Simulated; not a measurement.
All-electron atom: the mendelevium ion Md2+ in [Rn] 5f13.

All-electron calculation, scalar-relativistic Kohn-Sham, XLYP, spin-polarised, spherical densities, finite nucleus; open shells are filled with parallel spins first (spin-orbit coupling, left out, can overturn this in heavy ions); Fermi nuclear charge, rms radius 5.89 fm (estimated from 0.836 A^(1/3) + 0.57 fm). Program: a radial shooting solver on a logarithmic mesh with Libxc functionals.

Energy parts (Ry):
part                        energy
total                  -71221.3490
kinetic                 87509.8368
electron-nucleus      -183662.2203
Hartree                 26057.9968
exchange-correlation    -1126.9624

Orbitals (lengths in bohr, moments of r in powers of bohr):
| orbital | occ. | eigenvalue (Ry) | <r^2> | <r> | <r^4> |
|---|---|---|---|---|---|
| 1s down | 1 | -10748.72 | 0.0001987 | 0.01181 | 1.170e-07 |
| 1s up | 1 | -10748.72 | 0.0001987 | 0.01181 | 1.170e-07 |
| 2s up | 1 | -2086.504 | 0.002930 | 0.04950 | 0.00001524 |
| 2s down | 1 | -2086.504 | 0.002930 | 0.04950 | 0.00001524 |
| 2p up | 3 | -1669.531 | 0.002774 | 0.04750 | 0.00001546 |
| 2p down | 3 | -1669.531 | 0.002774 | 0.04750 | 0.00001546 |
| 3s up | 1 | -542.6986 | 0.01882 | 0.1281 | 0.0005361 |
| 3s down | 1 | -542.6878 | 0.01882 | 0.1281 | 0.0005361 |
| 3p up | 3 | -429.3539 | 0.02105 | 0.1346 | 0.0006935 |
| 3p down | 3 | -429.3423 | 0.02105 | 0.1346 | 0.0006935 |
| 3d up | 5 | -344.8265 | 0.01770 | 0.1231 | 0.0005438 |
| 3d down | 5 | -344.8173 | 0.01770 | 0.1231 | 0.0005438 |
| 4s up | 1 | -146.0962 | 0.08519 | 0.2748 | 0.01034 |
| 4s down | 1 | -146.0893 | 0.08519 | 0.2748 | 0.01034 |
| 4p up | 3 | -109.2202 | 0.1023 | 0.3003 | 0.01517 |
| 4p down | 3 | -109.2146 | 0.1023 | 0.3003 | 0.01517 |
| 4d up | 5 | -77.01262 | 0.1106 | 0.3102 | 0.01860 |
| 4d down | 5 | -77.00626 | 0.1105 | 0.3102 | 0.01859 |
| 4f up | 7 | -44.64902 | 0.1041 | 0.2995 | 0.01866 |
| 4f down | 7 | -44.63874 | 0.1040 | 0.2995 | 0.01866 |
| 5s up | 1 | -34.45162 | 0.3456 | 0.5560 | 0.1665 |
| 5s down | 1 | -34.41981 | 0.3454 | 0.5559 | 0.1663 |
| 5p up | 3 | -22.58737 | 0.4484 | 0.6320 | 0.2856 |
| 5p down | 3 | -22.54713 | 0.4481 | 0.6318 | 0.2853 |
| 5d up | 5 | -11.51240 | 0.6043 | 0.7294 | 0.5490 |
| 5d down | 5 | -11.46677 | 0.6041 | 0.7293 | 0.5489 |
| 6s up | 1 | -5.64897 | 1.686 | 1.228 | 4.120 |
| 6s down | 1 | -5.61186 | 1.691 | 1.230 | 4.149 |
| 6p up | 3 | -2.95985 | 2.800 | 1.574 | 11.99 |
| 6p down | 3 | -2.93489 | 2.817 | 1.579 | 12.16 |
| 5f up | 7 | -1.50595 | 1.435 | 1.076 | 4.713 |
| 5f down | 6 | -1.46391 | 1.455 | 1.082 | 4.911 |

The highest occupied level is 5f down at -19.918 eV. The density falls to 0.001 e/bohr^3 at r = 3.49 bohr. The spin density at the nucleus is -3.71 e/bohr^3 (1s 0.00, 2s -0.81, 3s -5.79, 4s 5.50, 5s -18.23, 6s 15.62). Summed over all electrons, <r^2> = 52.14 bohr^2, which gives a Langevin (diamagnetic) susceptibility term of -41.3 x 10^-6 cm^3/mol. Spin moment in Bohr magnetons: 1. For comparison, the ionisation energy in NIST's Atomic Spectra Database is 24.3 eV (semi-empirical). In exact Kohn-Sham theory the highest level is minus the ionisation energy, but local and semilocal functionals leave it too shallow, through self-interaction and a potential that decays too fast; potentials with the right tail come closer.

Time and hardware: the run behind this took 0.23 s (wall time) on one thread (processor not recorded).
